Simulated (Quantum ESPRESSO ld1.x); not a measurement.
Results of a calculation; reference values are marked as such.
Es82+, 17 electrons, occupied as [Ne] 3s2 3p5. Level of theory: Dirac Kohn-Sham, LDA (Slater exchange, Perdew-Zunger correlation), spin-unpolarised, spherical densities, point nucleus; open shells fill j = l - 1/2 first (ld1.x of Quantum ESPRESSO 7.5).

Spin-orbit splittings of the eigenvalues, e(l+1/2) - e(l-1/2), with zeta = 2 splitting/(2l+1) and mean radii in bohr:

shell  occ.  splitting (eV)  zeta (eV)  <r> j=l-1/2  <r> j=l+1/2
2p        6            5644       3762      0.03992      0.05088
3p        5            1524       1016       0.1153       0.1321

Time and hardware: the run behind this needed 1.1 s (wall time) on one thread (processor not recorded).
